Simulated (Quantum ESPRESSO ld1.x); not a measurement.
Task: All-electron atom: Cf77+ in [Ar] 3d3 (the NIST ground configuration). Method: Dirac Kohn-Sham, PBE, spin-unpolarised, spherical densities, point nucleus; open shells are shared between the two j in proportion to 2j + 1; computed with ld1.x of Quantum ESPRESSO 7.5. Some entries of the table are withheld. Estimate them.

orbital,occ.,eigenvalue (eV),<1/r> (bohr^-1),<r> (bohr)
1s1/2,2,-142022.484,139.0,0.01236
2s1/2,2,(1),35.85,0.05077
2p1/2,2,-31482.606,(2),0.04074
2p3/2,4,-26145.772,(3),0.05163
3s1/2,2,-12404.685,13.59,0.1277
3p1/2,2,-12076.359,13.45,0.1189
3p3/2,4,-10682.047,10.48,0.1360
3d3/2,1.2,-10256.785,10.33,0.1157
3d5/2,1.8,-9970.232,9.780,0.1207
4s1/2,0,-6418.910,6.817,0.2452
4p1/2,0,-6276.010,(4),0.2383
4p3/2,0,-5743.897,(5),0.2615

Result: 
(1) 2s1/2 eigenvalue (eV): -32316.627
(2) 2p1/2 <1/r> (bohr^-1): 35.62
(3) 2p3/2 <1/r> (bohr^-1): 24.70
(4) 4p1/2 <1/r> (bohr^-1): 6.744
(5) 4p3/2 <1/r> (bohr^-1): 5.621

Timing: the calculation behind this took 1.3 s (wall time) on one thread (processor not recorded).
